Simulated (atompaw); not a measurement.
## How hard is this Ag (Z = 47) PAW (atompaw) potential?

| Property | Result |
| --- | --- |
| Element | Ag |
| Generator | atompaw 4.2.0.5 |
| Type | PAW |
| Functional | PBEsol |
| Relativity | scalar-relativistic |
| Frozen core | [Ar] 3d10 |
| Valence charge | 19 |
| Reference configuration | 4s2 4p6 4d9 5s2 5p0 |
| Partial waves | 4s (bound): rc 1.50 bohr; 5s (bound): rc 1.35 bohr; 4p (bound): rc 1.75 bohr; 5p (bound, empty): rc 1.90 bohr; 4d (bound): rc 1.90 bohr; 4d channel at 0.5 Ry: rc 1.90 bohr |
| Local potential | bessel scheme, radius 1.50 bohr |
| Core correction | smooth core density matched at 1.55 bohr |
| Augmentation charge | besselshape compensation charge, radius 1.45 bohr; PAW radius 1.90 bohr; waves and projectors: custom rrkj vanderbiltortho |

The pseudo-atom Hamiltonian at the reference potential is diagonalised in spherical Bessel functions j_l(qr) that vanish at 20 bohr, with q² up to the cutoff. All-electron valence levels (Ry): 4s -7.2836, 5s -0.4111, 4p -4.5925, 5p -0.0877, 4d -0.7871.

Q: How do the lowest levels (Ry) of each channel move with the cutoff, and are there ghosts?

A:

```csv
cutoff (Ry),s #1,s #2,s #3,p #1,p #2,d #1,f #1,Σ f·Δε (mRy)
8,-6.6406,-0.3108,0.0154,-4.1791,-0.0288,-0.2672,0.1124,8647.4
15,-7.1919,-0.3805,0.0097,-4.5462,-0.0437,-0.6814,0.1124,1474.3
25,-7.2809,-0.4033,0.0079,-4.5904,-0.0624,-0.7822,0.1124,78.1
45,-7.2834,-0.4106,0.0073,-4.5924,-0.0869,-0.7869,0.1124,4.2
60,-7.2836,-0.4111,0.0073,-4.5925,-0.0875,-0.7871,0.1124,1.2
90,-7.2837,-0.4111,0.0073,-4.5925,-0.0876,-0.7871,0.1124,0.2
400,-7.2837,-0.4111,0.0073,-4.5925,-0.0877,-0.7871,0.1124,0.0
```

Result: no extra level below or beside the all-electron valence levels (s, p, d, f tested); 10 mRy is reached at 40 Ry and 1 mRy at 70 Ry.

The atompaw run behind this took 4 s (wall time) on one thread (processor not recorded).
